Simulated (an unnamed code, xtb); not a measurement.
# Two structures of H4NO3V

We compare a, a singlet given by its coordinates, with b, a singlet given by its coordinates. Both are isolated molecules in the gas phase, relaxed with PBE0-D4/def2-SVP.

a (Å):

```tsv
atom	x (Å)	y (Å)	z (Å)
N	-0.6079	-0.3795	-1.2041
O	1.6985	0.9289	-0.7215
O	1.1705	-1.0372	1.0505
O	-0.2756	1.4747	1.0469
V	0.5343	0.2673	0.0446
H	-1.3609	-1.0361	-1.0145
H	-0.4723	-0.2541	-2.2029
H	0.6183	-1.4294	1.7371
H	-1.2165	1.4193	1.2467
```

Close contacts (Å): N1–V5 1.81, O2–V5 1.54, O3–V5 1.77, O4–V5 1.77, N1–H6 1.02, N1–H7 1.02, O3–H8 0.96, O4–H9 0.96, V5–H6 2.53, V5–H7 2.52, V5–H8 2.40, V5–H9 2.42.

b (Å):

```xyz
9

N    -0.6054   -0.4821   -1.2860
O     1.5011    0.8451   -0.3172
O     0.6264   -1.1912    1.2776
O    -0.8199    1.2641    1.0585
V     0.2266    0.1404    0.1980
H    -1.4826   -0.9940   -1.2332
H    -0.2788   -0.3748   -2.2402
H     1.5401   -1.4595    1.4260
H    -0.6188    2.2058    1.0993
```

Close contacts (Å): N1–V5 1.81, O2–V5 1.54, O3–V5 1.76, O4–V5 1.76, N1–H6 1.02, N1–H7 1.01, O3–H8 0.96, O4–H9 0.96, V5–H6 2.50, V5–H7 2.54, V5–H8 2.41, V5–H9 2.41.

Energies in hartree; the thermal terms are from PBE0-D4/def2-SVP harmonic frequencies (ideal gas, rigid rotor, one conformer each, 298.15 K, 1 atm) and include the zero-point energy:

```
                               a            b
E, CCSD(T)/def2-SVP  −1225.117944  −1225.128746
    E, MP2/def2-SVP  −1225.119360  −1225.129967
  E, MP2/def2-TZVPP  −1225.979206  −1225.988310
  zero-point energy      0.055834      0.056316
       H(298 K) − E      0.064395      0.064683
       G(298 K) − E      0.024950      0.025780
```

Question: Correct the CCSD(T) difference for the basis set by the MP2 change, then work out ΔE, ΔE₀, ΔH and ΔG for a → b in kJ/mol (1 Eh = 2625.50 kJ/mol) and the equilibrium ratio [b]/[a].

Answer: 1. Differences b − a: CCSD(T) −0.010802, MP2 in the small set −0.010607, MP2 in the large set −0.009104 Eh.
2. ΔE = −0.010802 + (−0.009104 − (−0.010607)) = −0.009299 Eh = −24.41 kJ/mol.
3. ΔE₀ = ΔE + ΔZPE = −0.009299 + (+0.000482) Eh = −23.15 kJ/mol.
4. ΔH = ΔE + (+0.000288) Eh = −23.66 kJ/mol.
5. ΔG = ΔE + (+0.000830) Eh = −22.24 kJ/mol, so ΔS = (ΔH − ΔG)/T = −4.8 J/(mol K).
6. kT = 0.9442 mEh, so K = [b]/[a] = exp(−ΔG/kT) = exp(+8.97) ≈ 7.9 × 10^3.

Structure b is favoured at this temperature. An error of 4 kJ/mol in ΔG would change K by a factor of 5. Large T1 diagnostics make the coupled-cluster value less sure. Mirror images and further conformers aren't counted.

Other levels gave ΔE = −27.8 (PBE0-D4/def2-SVP); −28.6 (HF/def2-SVP); −27.8 (MP2/def2-SVP); −28.4 (CCSD(T)/def2-SVP) kJ/mol. The correlated steps freeze 9 core orbitals. Programs: unnamed code.

Hardware: 12 runs behind this (inputs of 9 atoms), on 2 threads of Intel Xeon Platinum 8375C (Ice Lake). The unnamed code was a development build.
